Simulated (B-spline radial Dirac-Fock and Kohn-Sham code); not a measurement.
**Kohn-Sham estimates against Dirac-Fock for the levels of Bk⁴⁺**

System: the Bk⁴⁺ ion in the configuration [Rn] 5f7.

The density-functional columns are spherical, spin-unpolarised Dirac-Kohn-Sham results without Breit or QED terms: −ε is minus the orbital energy of the initial state and ΔSCF the difference of two total energies. The reference in the last column comes from Dirac-Fock (average of configuration) total-energy differences with a finite nucleus, the Breit interaction including its frequency dependence, and self-energy and vacuum-polarisation corrections. All numbers are from a B-spline atomic structure program, in eV; a selection of levels is shown. The Kohn-Sham columns are given as differences from the reference. For the 1s level of heavy atoms much of the gap between ΔSCF and the reference is the Breit and QED part, -888.3 eV here; for other levels the error of the functional can be larger.

```tsv
level	PBE −ε − DF	PBE ΔSCF − DF	LDA −ε − DF	LDA ΔSCF − DF	Dirac-Fock
K (1s)	+141.6	+988.6	+47.1	+890.5	131603.4
L1 (2s)	-170.4	-6.3	-186.3	-21.8	25321.0
L2 (2p1/2)	-94.0	+123.3	-102.3	+115.2	24425.0
L3 (2p3/2)	-154.1	+8.2	-157.1	+5.4	19489.1
M1 (3s)	-119.2	-69.0	-123.5	-73.1	6609.2
M2 (3p1/2)	-94.3	-39.4	-96.2	-41.1	6202.7
M3 (3p3/2)	-98.9	-52.9	-99.4	-53.3	5040.3
M4 (3d3/2)	-74.1	-18.2	-73.8	-17.9	4410.3
M5 (3d5/2)	-77.8	-24.8	-77.4	-24.4	4184.6
N1 (4s)	-72.6	-49.9	-74.6	-51.8	1810.1
N2 (4p1/2)	-62.1	-39.1	-63.0	-40.0	1623.3
N3 (4p3/2)	-60.6	-40.1	-61.4	-40.9	1309.5
N4 (4d3/2)	-45.9	-25.0	-45.9	-25.1	1014.5
N5 (4d5/2)	-45.6	-25.4	-45.7	-25.4	957.9
N6 (4f5/2)	-24.4	-3.1	-23.9	-2.6	567.6
N7 (4f7/2)	-24.8	-3.8	-24.4	-3.3	552.7
O1 (5s)	-30.0	-17.9	-29.7	-17.6	459.5
O2 (5p1/2)	-24.1	-12.3	-23.6	-11.7	382.2
O3 (5p3/2)	-25.0	-14.0	-25.0	-14.1	304.3
O4 (5d3/2)	-14.0	-3.7	-13.8	-3.5	188.0
O5 (5d5/2)	-14.0	-3.9	-13.9	-3.8	176.2
O6,7 (5f)	-5.7	+2.7	-5.4	+3.0	52.86
P1 (6s)	-10.2	-2.6	-9.9	-2.2	107.1
P2 (6p1/2)	-6.1	+1.1	-5.7	+1.6	80.93
P3 (6p3/2)	-5.4	+1.1	-5.1	+1.5	66.31
```

Values without a named source are computed, but for edge energies of neutral atoms, which are taken from tables.
